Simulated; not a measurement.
Reading a saddle point

A first-order saddle point of C₂H₈Cl₃Si₂, doublet, PBE0-D4/def2-TZVP, with one imaginary mode of 664i cm⁻¹:

H1  (0.956, 0.044, 0.883)
Si2  (-0.249, -1.118, -0.070)
C3  (0.193, -0.807, -1.860)
C4  (-1.926, -0.433, 0.396)
Si5  (1.614, 1.489, 1.305)
Cl6  (0.091, 2.638, 2.059)
Cl7  (2.268, 2.365, -0.430)
Cl8  (3.156, 1.476, 2.655)
H9  (-0.128, -2.563, 0.283)
H10  (-0.534, -1.279, -2.528)
H11  (0.203, 0.265, -2.073)
H12  (1.181, -1.207, -2.096)
H13  (-1.962, 0.646, 0.230)
H14  (-2.716, -0.896, -0.204)
H15  (-2.147, -0.619, 1.449)
(Å)

Program: an electronic-structure code. Basis: def2-TZVPP and def2-QZVPP. Cores are frozen in the correlated methods; orbitals are unrestricted. Extrapolation: Hartree–Fock as exp(−7.88 √X), correlation as X^−2.97.

(1) Which contacts change along the imaginary mode, and what lies on either side? (Judge from chemistry; the calculation decides.)

(2) Which side is lower, and how far does the saddle lie above each? (To be estimated.)

The T1 diagnostic stays at or below 0.012. ⟨S²⟩ of the unrestricted Hartree–Fock references: 0.75 to 0.77 (a pure state has 0.75).

Results:

(1) Computed: The step is SiCl₃ ([Cl][Si]([Cl])[Cl]) + C₂H₈Si (C[SiH2]C) → SiHCl₃ ([Cl][SiH]([Cl])[Cl]) + C₂H₇Si ([CH3][SiH][CH3]), with the molecules in contact on both sides. Shortening one way: H1–Si5; lengthening the same way: H1–Si2.
```tsv
pair	one side (Å)	saddle (Å)	other side (Å)
H1–Si5	2.49	1.64	1.47
H1–Si2	1.51	1.93	3.31
```

(2) Computed: The side with H1–Si2 short is lower by 0.031 eV; the saddle lies 0.426 eV above it and 0.394 eV above the other (CCSD(T) at an estimated basis limit (MP2 extrapolated from triple and quadruple zeta, plus CCSD(T) − MP2 in triple zeta); electronic energies).

Radical steps of this kind take place in plasma deposition and etching.

Labels in which every atom is bracketed show which atoms are joined, not bond orders.

For scale, one of the runs: CCSD(T)/def2-TZVPP, 384 basis functions, launched by `dft run in.yaml --threads 4 --pin off --events-out ev --progress --plain --max-ram 66560MiB --backend cuda --devices 0, --max-vram 37GiB`. Time: 77 s of wall clock on 4 CPU threads of an AMD EPYC 7R13 and a share of one NVIDIA H100; the host was shared. Peak host memory: 1.6 GiB.
